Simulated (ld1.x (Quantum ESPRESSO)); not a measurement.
## Po: what ld1.x (Quantum ESPRESSO) 7.5 does with a changed input

Command:

```bash
ld1.x < Po.in > Po.out
```

Input:

```
&input
   title='Po', zed=84., rel=2, dft='PBE', iswitch=3, tr2=1e-20,
   config='[Xe] 4f14 5d10 6s2 6p4', rel_dist='average',
   nld=5, rlderiv=2.25, eminld=-4.0, emaxld=5.0, deld=0.02
 /
 &inputp
   pseudotype=3, tm=.true., lloc=-1, rcloc=2.05,
   nlcc=.false.,
   which_augfun='PSQ', rmatch_augfun_nc=.true.,
   file_pseudopw='Po.UPF', file_wfcaegen='ae.wfc', file_wfcncgen='nc.wfc', file_beta='beta', file_chi='chi', file_wfcusgen='us.wfc'
 /
6
6S  1  0   2.00   0.00  1.55  1.95  0.0
6S  1  0   0.00   0.55  1.55  1.95  0.0
6P  2  1   4.00   0.00  1.50  2.05  0.0
6P  2  1   0.00   0.05  1.50  2.05  0.0
5D  3  2  10.00   0.00  1.70  2.05  0.0
5D  3  2   0.00   1.95  1.70  2.05  0.0
 &test
   configts(1)='5d10 6s2 6p4'
 /
```

This is an input that runs to its end, with one change: threshold tr2=1e-20.

Q: How does the run end?

A: The program runs through. The occupied levels of the test differ from the all-electron ones by at most 0.00000 Ry (unchanged input: 0.00000 Ry). Messages: warning: convergence not achieved.

```
     Computing the partial wave expansion
     R is outside the sphere for l=    0 j= 0.50
     R is outside the sphere for l=    0 j= 0.50
     R is outside the sphere for l=    1 j= 0.50
     R is outside the sphere for l=    1 j= 0.50
     R is outside the sphere for l=    1 j= 1.50
     R is outside the sphere for l=    1 j= 1.50
     R is outside the sphere for l=    2 j= 1.50
     R is outside the sphere for l=    2 j= 1.50
     R is outside the sphere for l=    2 j= 2.50
     R is outside the sphere for l=    2 j= 2.50

     ---------------------- Testing the pseudopotential ----------------------

     Po
     dirac relativistic calculation

     atomic number is 84.00   valence charge is 16.00
     dft =PBE   lsd =0 sic =0 latt =0  beta=0.20 tr2=1.0E-20
     mesh =1283 r(mesh) =  98.90732 xmin = -7.00 dx = 0.01250

     n l  j  nl             e AE (Ry)       e PS (Ry)    De AE-PS (Ry)
     3 2 1.5 5D   1( 4.00)       -2.57898       -2.57898       -0.00000
     3 2 2.5 5D   1( 6.00)       -2.32623       -2.32623        0.00000
     1 0 0.5 6S   1( 2.00)       -1.23504       -1.23504        0.00000
     2 1 0.5 6P   1( 1.33)       -0.54429       -0.54428       -0.00000
     2 1 1.5 6P   1( 2.67)       -0.36647       -0.36647        0.00000

     eps = 2.6E-21  iter = 14

     Etot =  -44495.514323 Ry,  -22247.757161 Ha, -605392.313228 eV
     Etotps =  -167.675291 Ry,     -83.837645 Ha,   -2281.338552 eV

     Ekin =      32.053141 Ry,      16.026570 Ha,     436.105196 eV
     Encl =    -349.934893 Ry,    -174.967447 Ha,   -4761.106769 eV
     Ehrt =     144.563768 Ry,      72.281884 Ha,    1966.890269 eV
     Ecxc =     -17.571033 Ry,      -8.785516 Ha,    -239.066076 eV
     Epseu=      23.213726 Ry,      11.606863 Ha,     315.838829 eV

     ---------------------- End of pseudopotential test ----------------------
```

Of two timed runs behind this, the shorter took 2.7 s of wall time and the longer 5.6 s, on one thread (processor not recorded).
